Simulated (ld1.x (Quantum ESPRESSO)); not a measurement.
# Ranking TM potentials for neptunium

All share these settings but for the change named:

| Item | Value |
| --- | --- |
| Element | Np |
| Generator | ld1.x (Quantum ESPRESSO) 7.5 |
| Type | norm-conserving Troullier–Martins (Kleinman–Bylander form) |
| Functional | PBEsol |
| Relativity | scalar-relativistic |
| Frozen core | [Xe] 4f14 5d10 |
| Valence charge | 15 |
| Reference configuration | 5f4 6s2 6p6 6d1 7s2 7p0 |
| Partial waves | 6p (bound): rc 2.60 bohr; 6d (bound): rc 3.10 bohr; 5f (bound): rc 1.85 bohr; 6s (bound): rc 1.45 bohr |
| Local potential | the s channel |
| Core correction | none |

Occupied shells without a wave of their own: 7s. They enter only through the test configuration that unscreens the potential.

Test errors are all-electron minus pseudo excitation energies from the reference, over 5f4 6s2 6p6 6d1 7s1 7p0; 5f4 6s2 6p6 6d1 7s0 7p0; 5f4 6s2 6p6 6d0 7s0 7p0; 5f4 6s2 6p6 6d1.5 7s1.5 7p0; 5f4 6s2 6p6 6d0 7s2 7p0; 5f3 6s2 6p6 6d1 7s2 7p0; 5f4 6s2 6p6 6d1 7s0 7p2. None of these files shows a bound ghost.

The base gives 315.4 meV.

Of 6 variants that were run, those that failed, showed a ghost or another fault, or gave nearly equal values are left out.

A variant can come out equal or close to the base, since the largest error may sit in a test that the change hardly touches while other tests move.

**Question.** Rank these variants by their largest absolute test error, smallest first.
A. wave 6s (bound): rc 1.45 bohr becomes 6s (bound): rc 1.34 bohr
B. wave 6p (bound): rc 2.60 bohr becomes 6p (bound): rc 3.92 bohr
C. all radii scaled by about 1.12 (s 1.62, p 2.92, d 3.48, f 2.08 bohr)

**Answer.** B (318.2 meV), A (397.6 meV), C (460.3 meV).

Timing: 4 timed runs behind this took 4 to 4.1 s of wall time each, on one thread (processor not recorded).
